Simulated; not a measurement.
```yaml
crystal:
  periodic: [false, false, false]
  atoms:
    - {symbol: C, position_ang: [3.860170, 0.039587, 1.554443]}
    - {symbol: Zn, position_ang: [1.978104, 0.069888, 1.188727]}
    - {symbol: O, position_ang: [0.233819, 0.105943, 0.915021]}
    - {symbol: Si, position_ang: [-0.949839, 0.013371, -0.199503]}
    - {symbol: C, position_ang: [-0.226992, -0.273833, -1.908198]}
    - {symbol: C, position_ang: [-2.092258, -1.405712, 0.229546]}
    - {symbol: C, position_ang: [-1.920664, 1.613685, -0.206219]}
    - {symbol: H, position_ang: [4.351265, 0.907621, 1.110565]}
    - {symbol: H, position_ang: [4.041509, 0.054797, 2.630901]}
    - {symbol: H, position_ang: [4.316473, -0.862057, 1.141506]}
    - {symbol: H, position_ang: [0.345229, -1.205761, -1.944456]}
    - {symbol: H, position_ang: [-1.012940, -0.341118, -2.666079]}
    - {symbol: H, position_ang: [0.440369, 0.543234, -2.198569]}
    - {symbol: H, position_ang: [-2.920040, -1.480583, -0.481528]}
    - {symbol: H, position_ang: [-1.555720, -2.358436, 0.221197]}
    - {symbol: H, position_ang: [-2.517729, -1.271127, 1.227580]}
    - {symbol: H, position_ang: [-1.280599, 2.460570, -0.468479]}
    - {symbol: H, position_ang: [-2.347571, 1.811242, 0.780662]}
    - {symbol: H, position_ang: [-2.742577, 1.578689, -0.927117]}
basis:
  gaussian: {orbitals: ANO-RCC-VTZP}
hamiltonian: {xc: {name: B2PLYP}}
scf: {lower_state_search: full}
output: {forces: true}
```

```sh
$ dft run in.yaml --threads 2 --pin off --events-out ev --progress --plain --max-ram 32768MiB --backend cuda --devices 0, --max-vram 18GiB
```

It prints (some lines left out):

```
Functional definition: B2PLYP
2389 factors; integrals over basis functions are off by at most 1.3e-3 eV
mean field evaluation 1: about -63116.7770 eV, gradient 9.1e1 eV
mean field evaluation 2: about -63117.2954 eV, gradient 9.1e1 eV
mean field evaluation 4: about -63132.6552 eV, gradient 2.4e1 eV
mean field evaluation 8: about -63133.3592 eV, gradient 4.2e-1 eV
mean field evaluation 16: about -63133.3972 eV, gradient 3.0e-4 eV
mean field evaluation 64: about -63133.3972 eV, gradient 2.7e-4 eV
mean field -63133.39719923 eV, -2320.1095537181 hartree, gradient 6.0e-6 eV, S^2 0.000000; 2 other end points of the search recorded, 0 dependent functions left out
15 core orbitals not correlated, not the lowest: weight in the atoms' cores, before any rotation towards them, 1.000 or more for the frozen orbitals, at most 0.000 for the correlated occupied ones
reference -63133.39747470 eV, -2320.1095638414 hartree; 29, 29 occupied and 367, 367 virtual orbitals, 2389 factors
second order -63.60246116 eV of doubles, -0.00000000 eV of singles
Total energy: -63150.57013921 eV, -2320.7406476222 hartree
Relativity: scalar
Atom 0 at     3.860170     0.039587     1.554443 Å, force    -0.077020     0.001698    -0.013028 eV/Å
Atom 1 at     1.978104     0.069888     1.188727 Å, force    -0.008559     0.001047     0.004212 eV/Å
Atom 2 at     0.233819     0.105943     0.915021 Å, force     0.524647     0.015949     0.298407 eV/Å
Atom 3 at    -0.949839     0.013371    -0.199503 Å, force    -0.222172    -0.017751    -0.214705 eV/Å
Atom 4 at    -0.226992    -0.273833    -1.908198 Å, force     0.060269    -0.026507    -0.158471 eV/Å
Atom 5 at    -2.092258    -1.405712     0.229546 Å, force    -0.094336    -0.121738     0.047782 eV/Å
Atom 6 at    -1.920664     1.613685    -0.206219 Å, force    -0.080154     0.140132     0.009748 eV/Å
Atom 7 at     4.351265     0.907621     1.110565 Å, force    -0.062297    -0.083627     0.042755 eV/Å
Atom 8 at     4.041509     0.054797     2.630901 Å, force    -0.033464    -0.001048    -0.107854 eV/Å
Atom 9 at     4.316473    -0.862057     1.141506 Å, force    -0.058551     0.087478     0.039850 eV/Å
Atom 10 at     0.345229    -1.205761    -1.944456 Å, force    -0.047394     0.088892    -0.005998 eV/Å
Atom 11 at    -1.012940    -0.341118    -2.666079 Å, force     0.077830     0.004200     0.056264 eV/Å
Atom 12 at     0.440369     0.543234    -2.198569 Å, force    -0.056184    -0.081440     0.018965 eV/Å
Atom 13 at    -2.920040    -1.480583    -0.481528 Å, force     0.068626    -0.002781     0.068552 eV/Å
Atom 14 at    -1.555720    -2.358436     0.221197 Å, force    -0.058540     0.081524     0.006021 eV/Å
Atom 15 at    -2.517729    -1.271127     1.227580 Å, force     0.031901    -0.025254    -0.091809 eV/Å
Atom 16 at    -1.280599     2.460570    -0.468479 Å, force    -0.067103    -0.069758     0.026721 eV/Å
Atom 17 at    -2.347571     1.811242     0.780662 Å, force     0.033843    -0.005133    -0.094151 eV/Å
Atom 18 at    -2.742577     1.578689    -0.927117 Å, force     0.068658     0.014118     0.066740 eV/Å
Dipole moment:     0.342008    -0.011984     0.016196 e Å
```

Hardware: 2 threads of an AMD EPYC 7R13 on a shared host and a share of an NVIDIA H100 80 GB. Wall time 30 s, peak host memory 3.6 GiB.
